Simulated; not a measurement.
The numbers below are computed, except where a source is named.
Species: the thorium ion Th55+. Configuration: [Ar] 3d10 4s2 4p5.

Level of theory: non-relativistic Kohn-Sham, TPSS, spin-polarised, spherical densities, point nucleus; open shells are filled with parallel spins first (spin-orbit coupling, left out, can overturn this in heavy ions); meta-GGA in the generalised Kohn-Sham scheme; relativity is left out, which matters for an element this heavy (a radial shooting solver on a logarithmic mesh with Libxc functionals).

Energy parts (eV):
total: -599285.14
kinetic: 599231.17
electron-nucleus: -1300000.87
Hartree: 109581.17
exchange-correlation: -8096.62

Orbitals (lengths in bohr, moments of r in powers of bohr):
orbital	occ.	eigenvalue (eV)	<r>	<r^4>	<r^2>
1s up	1	-99046.79	0.01680	3.579e-07	0.0003771
1s down	1	-99045.53	0.01680	3.579e-07	0.0003771
2s up	1	-19575.92	0.07027	0.00005580	0.005782
2s down	1	-19575.43	0.07027	0.00005580	0.005782
2p up	3	-19028.87	0.05929	0.00003464	0.004249
2p down	3	-19027.87	0.05929	0.00003464	0.004249
3s up	1	-6998.139	0.1721	0.001658	0.03367
3s down	1	-6997.440	0.1721	0.001657	0.03366
3p up	3	-6742.665	0.1631	0.001430	0.03065
3p down	3	-6741.631	0.1631	0.001429	0.03064
3d up	5	-6278.086	0.1412	0.0008982	0.02309
3d down	5	-6276.968	0.1412	0.0008977	0.02309
4s up	1	-3470.848	0.3325	0.02107	0.1240
4s down	1	-3465.081	0.3326	0.02110	0.1241
4p up	3	-3354.246	0.3274	0.02038	0.1210
4p down	2	-3348.608	0.3275	0.02041	0.1211

The highest occupied level is 4p down at -3348.6 eV. The electron density at the nucleus is 5.268e+05 e/bohr^3. Virial ratio -V/T = 2.00009. Spin moment in Bohr magnetons: 1.

Time and hardware: the calculation behind this took 0.13 s on one thread (processor not recorded).
